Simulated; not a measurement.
# Energy profile

The step: CH₆OSi ([CH3][O][SiH3]) + HCl → SiH₃Cl ([SiH3][Cl]) + CH₄O ([CH3][OH]); bonds formed: Si1–Cl8, O2–H7; bonds broken: Si1–O2, H7–Cl8 (atoms numbered as in the saddle structure below).

| atom | x (Å) | y (Å) | z (Å) |
| --- | --- | --- | --- |
| Si1 | -0.9610 | 0.2705 | 0.9340 |
| O2 | 0.6351 | 0.1156 | 0.0280 |
| C3 | 0.8923 | -0.8207 | -1.0274 |
| H4 | -0.9120 | 0.5377 | 2.3841 |
| H5 | -2.1500 | 0.6617 | 0.1484 |
| H6 | -1.0429 | -1.2365 | 0.8896 |
| H7 | 0.8365 | 1.0868 | -0.1442 |
| Cl8 | -0.1588 | 2.5482 | 0.6051 |
| H9 | 1.9704 | -0.9227 | -1.1367 |
| H10 | 0.4517 | -1.7677 | -0.7247 |
| H11 | 0.4388 | -0.4730 | -1.9560 |

Electronic energies by CCSD(T) at an estimated basis limit (MP2 extrapolated from triple and quadruple zeta, plus CCSD(T) − MP2 in triple zeta), on PBE0-D4/def2-TZVP structures; CH7ClOSi, singlet; no counterpoise correction. Basis: def2-TZVPP and def2-QZVPP; cores frozen in the correlated methods. Extrapolation: Hartree–Fock as exp(−7.88 √X), correlation as X^−2.97.

(1) Give the profile in kJ/mol, counted from the separated reactants. (To be estimated.)

No T1 diagnostic of these runs exceeds 0.011.

## Answers

(1) By the calculation:
| point | kJ/mol |
| --- | --- |
| separated: CH6OSi (linked as [CH3][O][SiH3]; Si1, O2, C3, H4, H5, H6, H9, H10, H11; singlet) + HCl (H7, Cl8; singlet) | 0.0 |
| start structure | -24.8 |
| saddle | 54.1 |
| end structure | -21.7 |
| separated: SiH3Cl (linked as [SiH3][Cl]; Si1, H4, H5, H6, Cl8; singlet) + CH4O (linked as [CH3][OH]; O2, C3, H7, H9, H10, H11; singlet) | -5.8 |

Hydrogen chloride, the by-product of chloride precursors, can attack films and sites by steps of this kind.

For scale, one of the runs: CCSD(T)/def2-TZVPP, 244 basis functions (an equivalent command: `dft run in.yaml --threads 4`). Time: 27 s of wall clock on 4 CPU threads; the host was shared. Peak host memory: 4.7 GiB.
